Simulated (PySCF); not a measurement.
**Removal energies of Ac(61+) from EOM-IP-GCCSD**

Reference: closed-shell Ac(61+), [Ar] 3d10; one electron is removed. Calculated with PySCF 2.14, two-component X2C-1e with screened spin-orbit coupling, an even-tempered Gaussian basis (17 s from 6.8 bohr⁻², ratio 2.6; 15 p from 8.8 bohr⁻², ratio 2.6; 10 d from 8.8 bohr⁻², ratio 2.6; 5 f from 9 bohr⁻², ratio 2.8); frozen [Ar]; the 96 highest virtual spinors dropped; of the others 70 kept and the rest restored at second order. No Breit or QED terms. Binding energies in eV.

```
level  Koopmans  second order  EOM-CCSD
3d3/2    6940.7        6940.0    6940.1
3d5/2    6775.2        6774.7    6774.8
```

For comparison, the ionisation energy of Ac(61+) is 6767 ± 12 eV (theoretical estimate listed by NIST; NIST Atomic Spectra Database, ionization energies).

Run time: the PySCF run behind this needed 3.3 s on one thread of Arm Neoverse V1. The host was shared with other jobs. Work shared with other runs, such as the integrals, isn't counted.
